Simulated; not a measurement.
Reaction (cleavage of the Sb–Si bond): `SC[SiH2][SbH2]` + H₂Te → `[SbH2][TeH]` + `[SiH3]CS`

Computed with an electronic-structure code on PBE0-D4/def2-TZVP structures; ΔE is electronic, products minus reactants. CCSD(T)/CBS adds triple-zeta CCSD(T) − MP2 to the extrapolated MP2 energy (def2 sets, frozen cores). def2 core potentials past Kr. For Sb, Te outer-core shells are correlated without core-valence functions, which leaves a few kJ/mol of doubt a bond. Each species was taken in one conformer, which may not be the lowest.

```json
{"species": "`SC[SiH2][SbH2]`", "CCSD(T)/CBS(def2) energy (Eh)": "-969.12659"}
{"species": "H₂Te", "CCSD(T)/CBS(def2) energy (Eh)": "-268.91024"}
{"species": "`[SbH2][TeH]`", "CCSD(T)/CBS(def2) energy (Eh)": "-509.54647"}
{"species": "`[SiH3]CS`", "CCSD(T)/CBS(def2) energy (Eh)": "-728.50660"}
```

**Question.** Work out ΔE.

**Answer.** ΔE = (-509.54647) + (-728.50660) − (-969.12659) − (-268.91024) = -0.01624 Eh = -0.44 eV.

Largest T1 diagnostic among the species: 0.013.

The D4 term adds +0.04 eV with B3LYP and +0.02 eV with PBE0; it sums over pairs of atoms, weighted by their polarisabilities, and B3LYP, whose exchange is more repulsive, gets the larger term. In def2-TZVPP, CCSD(T) changes the Hartree–Fock value by +0.21 eV (the triples alone add +0.02 eV) and MP2 changes it by +0.16 eV.

B3LYP here is the variant with VWN-RPA as its local correlation; programs differ in this.

Wall times of runs on species here (3 to 11 atoms): PBE0-D4/def2-TZVPP single point (4 runs), 0.25 to 4.1 s each on 2 to 4 threads; PBE0-D4/def2-TZVP vibrational analysis (3 runs), 1.5 to 99 s each on 2 threads. They ran on Arm Neoverse V1 or Arm Neoverse V2 (where recorded). Some hosts were shared, so the times are rough. The program was a development build.
